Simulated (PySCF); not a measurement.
# C$_{4}$H$_{5}$ClOSi: full NMR table

| Property | Result |
| --- | --- |
| Formula | C4H5ClOSi |
| SMILES | O=C=C(Cl)/C=C/[SiH3] |
| InChI | InChI=1S/C4H5ClOSi/c5-4(3-6)1-2-7/h1-2H,7H3/b2-1+ |
| Point group of the computed structure | Cs |
| Degrees of unsaturation | 3 |
| Carbon signals | 4 |
| Proton signals | 3 |

Atoms are numbered as in `[O:1]=[C:2]=[C:3]([Cl:4])/[CH:5]=[CH:6]/[SiH3:7]`. Each H is labelled by its parent atom.

All values are calculated (PySCF): coordinates at the GFN2-xTB level, σ from GIAO-PBE0/pcSseg-1. One computed conformer, in vacuum, non-relativistic, fast rotation and ring inversion assumed for equivalent nuclei.

Chemical shifts δ = σref − σ; TMS for $^{1}$H (σref 31.72) and $^{13}$C (σref 186.93) and $^{29}$Si (σref 349.16); $^{17}$O (σref 336.08) against H2O, all at this level.

```tsv
carbon	δC, type	δH (multiplicity)	HMBC from (2–3 bonds)	span of the C tensor (ppm)
C2	223.0, C	–	H(C5)	119
C3	72.8, C	–	H(C5), H(C6)	51
C5	136.6, CH	6.62 (d)	H(C6), H(Si7)	217
C6	121.8, CH	6.10 (m)	H(C5), H(Si7)	231
```

Other nuclei:
| atoms | nucleus | environment | δ (ppm) | σ (ppm) |
| --- | --- | --- | --- | --- |
| H(Si7) | $^{1}$H | hydrogen on a silicon bonded to C | 4.33 | 27.39 |
| Si7 | $^{29}$Si | silicon bonded to C, 3 H | -71.4 | 420.5 |
| O1 | $^{17}$O | carbonyl oxygen | 467.7 | -131.6 |

1. Carbon types of the structure: 2 × C, 2 × CH, leaving 3 H on heteroatoms.
2. δC 223.0: central carbon of a ketene.
3. δC 136.6, 121.8: alkene CH; as expected for a trigonal carbon in a double bond.
4. δC 72.8: terminal carbon of a ketene.
5. δH 6.62, 6.10: hydrogen on an alkene CH; olefinic region.
6. δH 4.33: hydrogen on a silicon bonded to C.

Carbons that carry Cl, above all several Cl atoms, come out too deshielded, partly because spin–orbit coupling is missing. Shifts are as computed. Against solution values, carbons near 30 ppm lie about +3 ppm off and those near 130 ppm about +5 ppm; carbons on Cl a further +6 ppm. Of 1211 compounds with measured shifts, 218 miss one by over three times the rms of a fit or turn the order of signals round; such compounds aren't used in these exercises. Unscaled 17O shifts of doubly bonded oxygen tend to come out too high, by tens of ppm or more. Experimental scales use liquid or dissolved standards, which lie at an offset from isolated H2O (liquid H2O: subtract about 36 ppm). No couplings were computed; multiplicities are counted from neighbouring protons, with m where these are inequivalent, close in shift, in a saturated or five-membered ring or joined by F or P, and br s for small geminal =CH2 splittings.

Time and hardware: the PBE0/pcSseg-1 NMR shielding run behind this (12 atoms in its input) needed 21 s of wall time on one thread of AMD EPYC 7R43, with a peak memory of 0.76 GiB. The host was shared with other jobs, which can slow a run.
